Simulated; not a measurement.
C2H4BFO2 can be A, `OC1COB1F`, or B, `B/C(O)=C(\O)F`.

Gas-phase electronic energies from the program, PBE0-D4/def2-TZVP geometries. CBS: MP2 limit from def2 TZ/QZ plus the TZ coupled-cluster correction, frozen cores. Functionals use def2-TZVPP. B3LYP here is the variant with VWN-RPA as its local correlation; programs differ in this. One conformer a species, not always the lowest.

Question: Which isomer does CCSD(T)/CBS put lower? Give the gap. (An estimate is asked.)

Answer: The calculation gave: A, by 304.4 kJ/mol.

Question: Give E(B) − E(A) in kJ/mol with CCSD(T)/def2-TZVPP, B2PLYP, ωB97M-V, HF/def2-TZVPP, B3LYP-D4, CCSD/def2-TZVPP, MP2/def2-TZVPP. (Estimate.)

Answer: the program gave: CCSD(T)/def2-TZVPP 303.8, B2PLYP 291.3, ωB97M-V 295.9, HF/def2-TZVPP 304.1, B3LYP-D4 277.7, CCSD/def2-TZVPP 311.0, MP2/def2-TZVPP 311.7. None reverses the order clearly.

Largest T1 diagnostic: 0.014.

From PBE to PBE0 (25 % exact exchange), in def2-TZVPP and without D4, E(B) − E(A) moves by +19.0 kJ/mol.

Wall-clock times of runs on species here (10 atoms): PBE0-D4/def2-TZVPP single point (2 runs), 1.6 to 2.4 s each; CCSD(T)/def2-TZVPP single point (2 runs), 43 s to 2.5 min each. They ran on 4 threads of AMD EPYC 7B13 or Intel Xeon 6975P-C. The hosts were shared, and the program was a development build.
